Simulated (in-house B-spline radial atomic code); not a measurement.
A run on K⁴⁺ (an excited or competing configuration) that did not converge. Method: non-relativistic PBE0, spin-polarised, spherical fractional occupations, exact exchange averaged over the configuration, point nucleus; computed with a B-spline radial code for spherical atoms.

Command:
```bash
python run_scf.py task.json out
```
Settings:
```
Z                19
configuration    [Ne] 3s1 3p3 4f1
hamiltonian      nr
method           pbe0
spin_polarised   True
exact_exchange   averaged over the configuration
```

First and last ten iterations of the last attempt (damped for 15 steps, keeping 80 % of the old Fock matrix, then DIIS):
```
 iter        energy (Eh)    residual
    1        -589.418892    3.15e-01
    2        -591.744829    1.24e-01
    3        -591.818845    9.14e-02
    4        -591.859904    6.76e-02
    5        -591.882692    5.00e-02
    6        -591.895350    3.69e-02
    7        -591.902389    2.73e-02
    8        -591.906310    2.02e-02
    9        -591.908498    1.49e-02
   10        -591.909721    1.10e-02
  111        -591.911298    2.47e-07
  112        -591.911298    2.47e-07
  113        -591.911298    2.54e-07
  114        -591.911298    2.47e-07
  115        -591.911298    2.54e-07
  116        -591.911298    2.54e-07
  117        -591.911298    2.54e-07
  118        -591.911298    2.54e-07
  119        -591.911298    2.47e-07
  120        -591.911298    2.47e-07
 not converged after 120 iterations
```

The smallest residual met was 2.5e-07; the threshold is about 2e-07. Over the last five steps the energy moves by less than 1e-08 hartree, but the orbitals didn't meet the threshold. Cost of the run: 2.2 s on 1 thread of Arm Neoverse V1, on a shared host.
